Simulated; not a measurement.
Program: an electronic-structure code. Geometries: PBE0-D4/def2-TZVP. ΔE: electronic, gas phase. CBS: MP2 limit from def2 TZ/QZ plus the TZ coupled-cluster correction, frozen cores. This one scheme is used for every species. DFT in def2-TZVPP. Each species was taken in one conformer, which may not be the lowest.

Reaction (formal hydrolysis of a C–B bond): `BCB(C)C` + H₂O → `CB(C)CO` + BH₃

| level | ΔE (eV) |
| --- | --- |
| PBE-D4 | 1.34 |
| ωB97X-V | 1.22 |
| ωB97M-V | 1.29 |
| B2PLYP | 1.26 |
| PBE | 1.32 |
| r2SCAN | 1.33 |
| SCS-MP2/def2-QZVPP | 1.31 |
| MP2/CBS(def2) | 1.44 |

Task: What does CCSD(T)/CBS give? (Best estimate.)

Result: the program gave: +1.35 eV. The listed levels differ from it by -0.01, -0.13, -0.06, -0.09, -0.03, -0.02, -0.04, 0.09 eV.

Largest T1 diagnostic among the species: 0.011.

The D4 term adds +0.04 eV with B3LYP and +0.02 eV with PBE0; it sums over pairs of atoms, weighted by their polarisabilities, and B3LYP, whose exchange is more repulsive, gets the larger term. In def2-TZVPP, CCSD(T) changes the Hartree–Fock value by +0.22 eV (the triples alone add +0.03 eV) and MP2 changes it by +0.31 eV.

B3LYP here is the variant with VWN-RPA as its local correlation; programs differ in this.

CCSD(T)/CBS has its own doubt, a few kJ/mol and more with outer-core shells, so smaller differences from it don't rank the levels.

Wall times of runs on species here (3 to 15 atoms): B97M-V/def2-TZVPP single point (2 runs), 0.55 to 1.1 s each on 2 threads; CCSD(T)/def2-TZVPP single point (4 runs), 0.3 s to 15 min each on 2 to 4 threads. They ran on Arm Neoverse N1 or Arm Neoverse V1 (where recorded). Some hosts were shared with other jobs. The program was a development build.
